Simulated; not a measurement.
Start from `Cl[SiH](Cl)I` and change one atom or group to get `C[Si](Cl)(Cl)I`.

PBE0-D4/def2-TZVP geometries, multiplicity 1.

Elements past krypton have def2 core potentials.

```csv
property,`Cl[SiH](Cl)I`
LUMO energy (PBE0/def2-TZVPP) / eV,-1.11
size of the dipole moment (PBE/def2-TZVPP) / D,0.62
size of the dipole moment (B3LYP/def2-TZVPP) / D,0.70
size of the dipole moment (ωB97M-V/def2-TZVPP) / D,0.68
HOMO energy (PBE0/def2-TZVPP) / eV,-8.14
LUMO energy (ωB97M-V/def2-TZVPP) / eV,0.79
```

Problem. Give the same properties after the change, and the shifts. (An estimate is asked.)

Solution. The program gave:
```
                                          property  `C[Si](Cl)(Cl)I`  shift
                LUMO energy (PBE0/def2-TZVPP) / eV             -0.83   0.28
    size of the dipole moment (PBE/def2-TZVPP) / D              1.78   1.16
  size of the dipole moment (B3LYP/def2-TZVPP) / D              1.81   1.11
size of the dipole moment (ωB97M-V/def2-TZVPP) / D              1.82   1.14
                HOMO energy (PBE0/def2-TZVPP) / eV             -7.93   0.21
             LUMO energy (ωB97M-V/def2-TZVPP) / eV              1.08   0.29
```

With PBE0 the HOMO rises by 0.21 eV and the LUMO rises by 0.28 eV, so the gap widens by about 0.07 eV. PBE moves the HOMO by 0.21 eV and ωB97M-V by 0.20 eV. The zero-point energy changes by 74.7 kJ/mol with +9 modes. Dipoles are sizes alone; their direction can turn.

B3LYP here is the variant with VWN-RPA as its local correlation; programs differ in this.

Spin–orbit coupling is left out; it splits and shifts lone-pair levels of the heavy atoms by tenths of an eV.

Positive LUMOs are unbound, so they and the gaps depend on the basis.

Wall-clock times of runs on species here (5 to 8 atoms): PBE0-D4/def2-TZVPP single point (2 runs), 3.7 to 4.3 s each; B97M-V/def2-TZVPP single point (2 runs), 5 to 9 s each; wB97M-V/def2-TZVPP single point (2 runs), 7.5 to 14 s each; PBE0-D4/def2-TZVP relaxation (2 runs), 20 to 30 s each; PBE0-D4/def2-TZVP vibrational analysis (2 runs), 73 to 96 s each. They ran on 2 to 4 threads of Intel Xeon Platinum 8581C (where recorded). Some hosts were shared, and the program was a development build.
